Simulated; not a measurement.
Gas-phase electronic energies from the program, PBE0-D4/def2-TZVP geometries. CBS: MP2 limit from def2 TZ/QZ plus the TZ coupled-cluster correction, frozen cores. Functionals use def2-TZVPP. Scalar relativity is left out up to krypton. One conformer a species, not always the lowest.

Reaction (redistribution): `[OH][Zn][SiH3]` + `FC(F)(F)C1=CC(C(F)(F)F)=[O+][Al-]([F])([Cl])[O]1` → `[OH][Zn-]1[O]C(C(F)(F)F)=CC(C(F)(F)F)=[O+]1` + `[F][Al]([SiH3])[Cl]`

`[OH][Zn][SiH3]`:

Cartesian coordinates in Å:
```
O 0.631 -0.004 2.701
Zn 0.216 -0.002 0.967
Si -0.480 0.035 -1.267
H 1.544 -0.164 2.945
H -1.435 1.150 -1.517
H -1.155 -1.236 -1.647
H 0.681 0.221 -2.182
```

`FC(F)(F)C1=CC(C(F)(F)F)=[O+][Al-]([F])([Cl])[O]1`:

Z-matrix (Å, degrees):
```
C
F 1 1.334
F 1 1.334 2 108.0
F 1 1.317 2 108.9 3 118.2
C 1 1.538 2 109.7 3 -119.4
C 5 1.387 1 117.8 2 59.4
O 5 1.260 1 115.9 2 -120.4
C 6 1.387 5 120.2 1 -179.0
H 6 1.080 5 119.9 1 0.2
Al 7 1.821 5 126.1 1 -178.9
O 8 1.260 6 126.3 5 -0.8
C 8 1.538 6 117.8 5 179.1
F 10 1.640 7 108.9 5 -114.4
Cl 10 2.082 7 110.2 5 111.2
F 12 1.334 8 109.6 6 59.7
F 12 1.317 8 111.6 6 -179.6
F 12 1.334 8 109.7 6 -58.8
```

`[OH][Zn-]1[O]C(C(F)(F)F)=CC(C(F)(F)F)=[O+]1`:

Z-matrix (Å, degrees):
```
C
F 1 1.330
C 1 1.538 2 109.8
F 1 1.330 2 108.4 3 120.0
F 1 1.332 2 108.1 3 -123.0
C 3 1.387 1 118.9 2 -120.7
O 3 1.258 1 113.0 2 59.3
C 6 1.395 3 122.2 1 -179.9
H 6 1.079 3 119.1 1 0.1
Zn 7 1.936 3 124.6 1 180.0
C 8 1.543 6 116.2 3 179.8
O 8 1.251 6 128.1 3 -0.1
O 10 1.786 7 133.4 3 179.9
F 11 1.336 8 110.0 6 -60.8
F 11 1.320 8 111.7 6 178.6
F 11 1.336 8 110.1 6 57.9
H 13 0.959 10 113.8 7 -180.0
```

`[F][Al]([SiH3])[Cl]`:

Cartesian coordinates in Å:
```
F 0.000 0.926 -2.430
Al -0.676 0.180 -1.129
Si 0.621 -0.116 0.907
Cl -2.650 -0.469 -1.342
H 1.038 1.211 1.435
H 1.845 -0.910 0.614
H -0.177 -0.821 1.945
```

| level | ΔE (eV) |
| --- | --- |
| B97M-V | 1.75 |
| r2SCANh | 1.70 |
| CCSD/def2-SVP | 1.32 |
| MP2/CBS(def2) | 1.65 |

(1) What does CCSD(T)/CBS give? (Estimate.)

Largest T1 diagnostic among the species: 0.016.

Results:

(1) The program gave: +1.55 eV. The listed levels differ from it by 0.20, 0.15, -0.23, 0.10 eV.

In def2-TZVPP, CCSD(T) changes the Hartree–Fock value by +0.05 eV (the triples alone add −0.00 eV) and MP2 by +0.15 eV. At CCSD(T), def2-SVP lies −0.23 eV from the extrapolated value and def2-TZVPP −0.00 eV. Leaving LDA and LC-ωPBE aside and taking each functional with its dispersion term where it has one, the values, not all of them listed here, spread over 0.14 eV, from PBE-QIDH to B97M-V. LDA lies +0.09 eV from PBE without D4.

Wall times of runs on species here (7 to 17 atoms): LC-wPBE/def2-TZVPP single point (3 runs), 3.2 to 4 s each on 2 to 11 threads, plus one NVIDIA H100 GPU for 2 of the runs; CCSD(T)/def2-SVP single point (2 runs), 2.2 to 7.5 s each on 2 to 11 threads, plus one NVIDIA H100 GPU for one of the runs; PBE0-D4/def2-TZVP relaxation (4 runs), 19 to 51 s each on 2 to 11 threads, plus one NVIDIA H100 GPU for 2 of the runs; PBE0-D4/def2-TZVP vibrational analysis (2 runs), 62 s to 2.5 min each on 2 threads. They ran on AMD EPYC 7R13 or AMD EPYC 7R43 (where recorded). Some hosts were shared, and the program was a development build.
